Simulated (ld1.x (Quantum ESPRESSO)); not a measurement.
# scandium (Sc): PAW pseudisation with PBE, scalar-relativistic reference atom.

- Element: Sc (Z = 21)
- Generator: ld1.x (Quantum ESPRESSO) 7.5
- Type: PAW
- Functional: PBE
- Relativity: scalar-relativistic
- Frozen core: [Ne] 3s2
- Valence charge: 9
- Reference configuration: 3p6 3d1 4s2 4p0
- Partial waves: 4s (bound): rcut 2.15, rcutus 2.80 bohr; 4s channel at 0.55 Ry: rcut 2.15, rcutus 2.80 bohr; 3p (bound): rcut 1.65, rcutus 2.15 bohr; 4p (bound, empty): rcut 1.65, rcutus 2.15 bohr; 3d (bound): rcut 1.15, rcutus 1.40 bohr; 3d channel at 0.9 Ry: rcut 1.15, rcutus 1.40 bohr
- Local potential: all-electron potential smoothed inside 2.05 bohr (lloc = -2)
- Core correction: Bessel-smoothed model core, default radius (core density twice the valence density)
- Augmentation charge: GAUSS, radius 1.10 bohr

All-electron outer shells of the reference configuration (PBE, scalar-relativistic, ld1.x):

| shell | level (eV) | outermost node (bohr) | outermost maximum (bohr) |
| --- | --- | --- | --- |
| 2p | -388.26 | – | 0.23 |
| 3s | -55.04 | 0.42 | 0.92 |
| 3p | -33.63 | 0.39 | 0.97 |
| 4s | -4.18 | 1.33 | 3.14 |
| 3d | -3.23 | – | 1.10 |
| 4p | -1.47 | 1.49 | 4.03 |

Problem. Does the generator finish with these settings?

Solution. No. ld1.x (Quantum ESPRESSO) 7.5 stopped with "new_paw_hamiltonian: negative rho": the pseudo-density turned negative during the self-consistent test, most likely because a state had been found with a wrong node count and its wave set to zero before. Before that it printed "Warning: n=1, l=0 expected 0 nodes, found 1".

Time and hardware: the run behind this lasted 0.38 s of wall time on one thread (processor not recorded).
